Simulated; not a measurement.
## Loss of H2: C4H5F3 → C4H3F3 + H2

Species: C4H5F3 `FC1CC(F)(F)C1`, singlet; C4H3F3 `FC1=CC(F)(F)C1`, singlet; H2 (hydrogen), singlet. 

Shapes, held fixed at every level: PBE0-D4/def2-TZVP. Programs: an electronic-structure code. The zero-point and thermal change to 298 K, harmonic and unscaled (PBE0-D4/def2-TZVP), is -27.7 kJ/mol.

```json
{"level": "PBE0-D4/def2-TZVPP", "kind": "global hybrid", "ΔH(298 K) (kJ/mol)": "+154.7", "less CCSD(T)/CBS estimate": "+8.6"}
{"level": "B2PLYP/def2-TZVPP", "kind": "double hybrid", "ΔH(298 K) (kJ/mol)": "+140.7", "less CCSD(T)/CBS estimate": "-5.4"}
{"level": "MP2/def2-SVP", "kind": "perturbation theory", "ΔH(298 K) (kJ/mol)": "+152.8", "less CCSD(T)/CBS estimate": "+6.7"}
{"level": "MP2/def2-TZVPP", "kind": "perturbation theory", "ΔH(298 K) (kJ/mol)": "+146.4", "less CCSD(T)/CBS estimate": "+0.3"}
{"level": "CCSD/def2-SVP", "kind": "coupled cluster or CI", "ΔH(298 K) (kJ/mol)": "+159.3", "less CCSD(T)/CBS estimate": "+13.2"}
{"level": "CCSD(T)/def2-TZVPP", "kind": "coupled cluster or CI", "ΔH(298 K) (kJ/mol)": "+146.7", "less CCSD(T)/CBS estimate": "+0.6"}
{"level": "CCSD/def2-TZVPP", "kind": "coupled cluster or CI", "ΔH(298 K) (kJ/mol)": "+152.5", "less CCSD(T)/CBS estimate": "+6.4"}
{"level": "CCSD(T)/CBS estimate", "kind": "coupled cluster or CI", "ΔH(298 K) (kJ/mol)": "+146.1", "less CCSD(T)/CBS estimate": "0.0"}
```

The highest level, CCSD(T)/CBS estimate, gives ΔH(298 K) = +146.1 kJ/mol; the levels span +140.7 to +159.3. The column of differences is taken from that level and isn't an error. No measured value is set beside it here. The CBS estimate extrapolates MP2 from def2-TZVPP and def2-QZVPP and adds CCSD(T) − MP2 in the triple-zeta set, cores frozen; for H2 it overshoots the exact energy by about 1 mEh.

Timing: 15 of the runs behind this (inputs of 2 to 12 atoms) took 0.05 s to 5.8 min of wall time each (median 5 s), on 2 to 4 threads of Intel Xeon Platinum 8259CL (where recorded). Among them: PBE0-D4/def2-TZVPP single point (3 runs), 0.05 to 3.9 s each; CCSD(T)/def2-TZVPP single point (3 runs), 0.1 s to 5.8 min each. The times give a sense of scale, and aren't a controlled comparison. Some hosts were shared with other jobs. The program was a development build.
